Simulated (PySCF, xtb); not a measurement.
Sb(Cl)2(Et) (C₂H₅Cl₂Sb), SMILES [CH2]([Sb]([Cl])[Cl])C. The values are those of a single conformer.

Harmonic wavenumbers (cm⁻¹) from GFN2-xTB run with xtb at its own minimum, in rising order: 45, 95, 105, 140, 232, 241, 304, 320, 485, 711, 952, 998, 1079, 1208, 1221, 1412, 1445, 1494, 1501, 2997, 3001, 3011, 3019, 3028.

What does B3LYP-D3(BJ)/def2-SVP (PySCF) give at its own minimum? (Estimate from the structure and the level; the computed values follow.)

65, 100, 117, 146, 238, 258, 348, 356, 493, 694, 948, 967, 1042, 1205, 1235, 1395, 1432, 1472, 1480, 3022, 3052, 3093, 3114, 3128. Paired by order, the mean absolute difference is 29 cm⁻¹ and the zero-point energies are 41.5 and 42.0 kcal/mol.
